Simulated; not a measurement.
Input (HF/def2-TZVP):

Input:
```yaml
crystal:
  periodic: [false, false, false]
  atoms:
    - {symbol: Zn, position_ang: [-0.30827856, -0.15207599, -0.24021930]}
    - {symbol: O, position_ang: [1.02502665, 0.39964584, 0.78710579]}
    - {symbol: H, position_ang: [1.04814358, 1.36511309, 0.90973271]}
basis:
  gaussian:
    orbitals: def2-TZVP
hamiltonian:
  xc: {name: HF}
total_charge: 1
relax: {f_tol: 0.003, max_steps: 100}
```

End of the output:

```
reference -50422.00938782 eV, -1852.9746677370 hartree; 19, 19 occupied and 66, 66 virtual orbitals, 711 factors
relax step   3: F+E_penalty+E_count = -50422.00938782 eV  Δ(F+E_penalty+E_count) = -1.366e-2 eV  max|allowed force component| = 1.380e-1 eV/Å  Δτ_max = 0.0255 Å  (48 SCF iters, accepted)
these checks for a lower state are left out or cut short: starts, cluster_reference, orbital_swaps, neighbouring_geometries, increment
integrals: 0.02 GiB planned
711 factors; integrals over basis functions are off by at most 3.0e-4 eV
mean field: 0.18 GiB planned
mean field -50422.01276926 eV, -1852.9747920026 hartree, gradient 2.8e-5 eV, S^2 0.000000; 0 other end points of the search recorded, 0 dependent functions left out
the calculation of the forces begins
reference -50422.01276926 eV, -1852.9747920026 hartree; 19, 19 occupied and 66, 66 virtual orbitals, 711 factors
relax step   4: F+E_penalty+E_count = -50422.01276926 eV  Δ(F+E_penalty+E_count) = -3.381e-3 eV  max|allowed force component| = 1.100e-1 eV/Å  Δτ_max = 0.0218 Å  (49 SCF iters, accepted)
these checks for a lower state are left out or cut short: starts, cluster_reference, orbital_swaps, neighbouring_geometries, increment
integrals: 0.02 GiB planned
711 factors; integrals over basis functions are off by at most 3.0e-4 eV
mean field: 0.18 GiB planned
mean field -50422.01305170 eV, -1852.9748023821 hartree, gradient 2.8e-5 eV, S^2 0.000000; 0 other end points of the search recorded, 0 dependent functions left out
the calculation of the forces begins
reference -50422.01305170 eV, -1852.9748023821 hartree; 19, 19 occupied and 66, 66 virtual orbitals, 711 factors
relax step   5: F+E_penalty+E_count = -50422.01305170 eV  Δ(F+E_penalty+E_count) = -2.824e-4 eV  max|allowed force component| = 2.989e-3 eV/Å  Δτ_max = 0.0036 Å  (48 SCF iters, accepted)
integrals: 0.02 GiB planned
711 factors; integrals over basis functions are off by at most 3.0e-4 eV
mean field: 0.18 GiB planned
mean field evaluation 64: about -50422.0131 eV, gradient 1.3e-5 eV
mean field -50422.01305170 eV, -1852.9748023821 hartree, gradient 2.8e-5 eV, S^2 0.000000; 1 other end points of the search recorded, 0 dependent functions left out
the calculation of the forces begins
reference -50422.01305170 eV, -1852.9748023821 hartree; 19, 19 occupied and 66, 66 virtual orbitals, 711 factors
Total energy: -50422.01305170 eV, -1852.9748023821 hartree
Atom 0 at    -0.306060    -0.183045    -0.242006 Å, force     0.002957     0.001282     0.002285 eV/Å
Atom 1 at     0.978520     0.438126     0.757601 Å, force    -0.002989     0.000126    -0.002153 eV/Å
Atom 2 at     1.092432     1.357603     0.941024 Å, force     0.000032    -0.001409    -0.000131 eV/Å
Dipole moment:    -0.905097    -0.194965    -0.677697 e Å
```
